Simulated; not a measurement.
A set of 12 reactions (ligand exchange), with CCSD(T)/CBS values in kJ/mol:

```json
{"reaction": "`C=C[C](=C)[AlH2]` + `CC(O)O` → `CC(O)[O][AlH2]` + `C=CC=C`", "ΔE": "-131.5"}
{"reaction": "`C#CB(C)C` + H–F → `C#CB(C)F` + CH₄", "ΔE": "-137.7"}
{"reaction": "`C[O][GeH]([F])[O]C` + H–F → `C[O][GeH]([F])[F]` + CH₃OH", "ΔE": "-23.3"}
{"reaction": "`C[SiH2][NH][ZnH]` + NH₃ → `[NH2][ZnH]` + `C[SiH2]N`", "ΔE": "23.4"}
{"reaction": "`C=N[SiH2]Br` + H₂Te → `C=N[SiH2][TeH]` + HBr", "ΔE": "24.4"}
{"reaction": "`CC[O][In]([CH3])[Cl]` + HCl → `[CH3][In]([Cl])[Cl]` + `CCO`", "ΔE": "-80.4"}
{"reaction": "`[NH2][Al]([OH])[OH]` + `C=N` → `C=[N][Al]([NH2])[OH]` + H₂O", "ΔE": "74.3"}
{"reaction": "`[AlH2][CH]([AlH2])[GeH3]` + `NCS` → `[AlH2][NH]CS` + `[AlH2][CH2][GeH3]`", "ΔE": "-70.9"}
{"reaction": "`BCBS` + `N[SiH](O)F` → `O[SiH](F)NBS` + `BC`", "ΔE": "-87.6"}
{"reaction": "`F[SiH2][GeH3]` + `C[CH](O)[GaH2]` → `C[CH]([GaH2])O[SiH2][GeH3]` + H–F", "ΔE": "32.2"}
{"reaction": "`F[Si](F)(Cl)[SiH](Cl)Cl` + `[NH2][GeH2][Cl]` → `[Cl][GeH2][NH][SiH](Cl)Cl` + `F[SiH](F)Cl`", "ΔE": "-93.3"}
{"reaction": "`F[SiH](F)Cl` + `[NH2][GeH3]` → `F[SiH](Cl)[NH][GeH3]` + H–F", "ΔE": "60.2"}
```

Program: an electronic-structure code. Geometries: PBE0-D4/def2-TZVP. ΔE: electronic, gas phase. CCSD(T)/CBS is the MP2 limit (def2-TZVPP, def2-QZVPP) plus CCSD(T) − MP2 in def2-TZVPP, frozen cores. This one scheme is used for every species. DFT in def2-TZVPP. B3LYP here is the variant with VWN-RPA as its local correlation; programs differ in this. def2 core potentials past Kr. For Br, Ga, Ge, In, Te outer-core shells are correlated without core-valence functions, which leaves a few kJ/mol of doubt a bond. Scalar relativity is left out up to krypton. Each species was taken in one conformer, which may not be the lowest. Close contacts that the SMILES don't draw, and that count in the energies: Ga···O 2.32 Å in `C[CH](O)[GaH2]`; O···Ga 2.40 Å in `C[CH]([GaH2])O[SiH2][GeH3]`.

Q: Give the mean, mean absolute and largest difference (level minus CCSD(T)/CBS, kJ/mol) for: PBE-D4, PBE0-D4, ωB97M-V, PBE, PBE0, B3LYP, HF/def2-TZVPP, SCS-MP2/def2-TZVPP, CCSD/def2-TZVPP, CCSD(T)/def2-TZVPP, MP2/def2-QZVPP, SCS-MP2/def2-QZVPP, MP2/CBS(def2), CCSD/CBS(def2). (An estimate is asked.)

A: Computed: 
| level | mean | mean absolute | largest |
| --- | --- | --- | --- |
| PBE-D4 | 1.6 | 6.2 | 29.4 |
| PBE0-D4 | 0.0 | 4.7 | 18.7 |
| ωB97M-V | -1.3 | 4.1 | -8.4 |
| PBE | 1.9 | 9.0 | 30.1 |
| PBE0 | 0.3 | 7.0 | 19.2 |
| B3LYP | -2.1 | 11.1 | 20.5 |
| HF/def2-TZVPP | -5.8 | 15.1 | -33.1 |
| SCS-MP2/def2-TZVPP | -1.9 | 3.9 | -9.2 |
| CCSD/def2-TZVPP | -1.1 | 3.6 | -6.7 |
| CCSD(T)/def2-TZVPP | -0.4 | 1.8 | -5.1 |
| MP2/def2-QZVPP | -1.5 | 2.0 | -9.3 |
| SCS-MP2/def2-QZVPP | -1.7 | 3.3 | -8.4 |
| MP2/CBS(def2) | -1.3 | 2.4 | -7.8 |
| CCSD/CBS(def2) | -0.7 | 2.0 | -4.8 |

The largest T1 diagnostic in the set is 0.016, for `[NH2][ZnH]` (customary mark 0.02).

CCSD(T)/CBS is a level of theory with its own doubt, and the functionals carry their triple-zeta basis error, so these figures describe this set and don't rank the functionals.

Wall-clock times of runs on species here (2 to 17 atoms): PBE-D4/def2-TZVPP single point (44 runs), 0.2 to 10 s each on 2 to 4 threads, plus one NVIDIA H100 GPU for 5 of the runs; B97M-V/def2-TZVPP single point (37 runs), 0.45 to 24 s each on 2 to 4 threads, plus one NVIDIA H100 GPU for 2 of the runs; CCSD(T)/def2-QZVPP single point (12 runs), 0.75 to 89 s each on 2 threads, plus one NVIDIA H100 GPU for 3 of the runs; MP2/def2-QZVPP single point (30 runs), 4.1 to 55 s each on 2 to 4 threads, plus one NVIDIA H100 GPU for 5 of the runs; PBE0-D4/def2-TZVP relaxation (44 runs), 0.65 s to 5.3 min each on 2 to 4 threads, plus one NVIDIA H100 GPU for 6 of the runs; PBE0-D4/def2-TZVP vibrational analysis (35 runs), 0.8 s to 5.5 min each on 2 to 4 threads, plus one NVIDIA H100 GPU for one of the runs. They ran on various AMD EPYC, Arm Neoverse and Intel Xeon processors (where recorded). Some hosts and some GPUs were shared, so the times are rough. The program was a development build.
